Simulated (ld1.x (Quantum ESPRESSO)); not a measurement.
# Pseudopotential generation for samarium (Sm): TM, PBEsol, scalar-relativistic.

Input for ld1.x (Quantum ESPRESSO) 7.5:

```
&input
   title='Sm', zed=62., rel=1, dft='PBESOL', iswitch=3,
   config='[Xe] 4f6 5d0 6s2 6p0',
   nld=4, rlderiv=4.30, eminld=-5.0, emaxld=5.0, deld=0.02
 /
 &inputp
   pseudotype=2, tm=.true., lloc=-1, rcloc=3.85,
   nlcc=.false.,
   file_pseudopw='Sm.UPF', file_wfcaegen='ae.wfc', file_wfcncgen='nc.wfc', file_beta='beta', file_chi='chi'
 /
4
5S  1  0   2.00   0.00  1.65  1.65  0.0
5P  2  1   6.00   0.00  2.25  2.25  0.0
5D  3  2   0.00   0.00  3.95  3.95  0.0
4F  4  3   6.00   0.00  1.25  1.25  0.0
 &test
   configts(1)='4f6 5s2 5p6 5d0 6s2 6p0'
 /
```

Command:

```bash
ld1.x < Sm.in > Sm.out
```

Resulting log (shortened: banner, matrices, multipoles, cross overlaps and the repeated all-electron block are left out):

```
[... start of the log left out ...]
      Local pseudo, rcloc= 3.849 Estimated cut-off energy=     1.60 Ry

      Wfc   5S  rcut= 1.645  Using Troullier-Martins method

      Wfc   5P  rcut= 2.277  Using Troullier-Martins method

      Wfc   5D  rcut= 3.947  Using Troullier-Martins method

      Wfc   4F  rcut= 1.250  Using Troullier-Martins method

     ------------------- End of pseudopotential generation -------------------

     Computing logarithmic derivative in   4.28078

       Warning: n=1, l=0 expected 0 nodes, found 1
       Setting wfc to zero for this iteration
       (This warning will only be printed once per wavefunction)

       Warning: n=2, l=1 expected 0 nodes, found 1
       Setting wfc to zero for this iteration
       (This warning will only be printed once per wavefunction)

       Warning: n=4, l=3 expected 0 nodes, found 1
       Setting wfc to zero for this iteration
       (This warning will only be printed once per wavefunction)

       Warning: n=2, l=0 expected 1 nodes, found 4
       Setting wfc to zero for this iteration
       (This warning will only be printed once per wavefunction)

 %%%%%%%%%%%%%%%%%%%%%%%%%%%%%%%%%%%%%%%%%%%%%%%%%%%%%%%%%%%%%%%%%%%%%%%%%%%%%%
     Error in routine run_pseudo (1):
     Errors in PS-KS equation
 %%%%%%%%%%%%%%%%%%%%%%%%%%%%%%%%%%%%%%%%%%%%%%%%%%%%%%%%%%%%%%%%%%%%%%%%%%%%%%

     stopping ...
```

The run stopped because the pseudo-atom solver did not find the valence states with the expected number of nodes, which is the usual sign of a ghost state.

The run took about 0.72 s on one core of a shared server CPU.
